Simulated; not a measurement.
Task: All-electron calculation, scalar-relativistic Kohn-Sham, exchange-only LDA, spin-unpolarised, spherical densities, finite nucleus; Fermi nuclear charge, rms radius of each element as measured or else 0.836 A^(1/3) + 0.57 fm. Program: a radial shooting solver on a logarithmic mesh with Libxc functionals. Response by self-consistent Sternheimer equations with the Hartree and adiabatic exchange-only LDA kernel, the relativistic mass of each level held fixed and spin-orbit coupling left out. For heavy and open-shell atoms this level of theory can miss by tens of per cent. Rank Th2+, Zr, Ir3+, Ne3+, He+, Se3+, Cs (NIST ground configurations) by static dipole polarisability, largest first.

Result: Cs 417.4, Zr 120.8, Th2+ 31.47, Ir3+ 7.162, Se3+ 6.413, Ne3+ 0.6406, He+ 0.3773 bohr^3.

Time and hardware: 7 timed runs behind this took 0.12 to 2.3 s of wall time each (median 1.3 s), on one thread (processor not recorded).
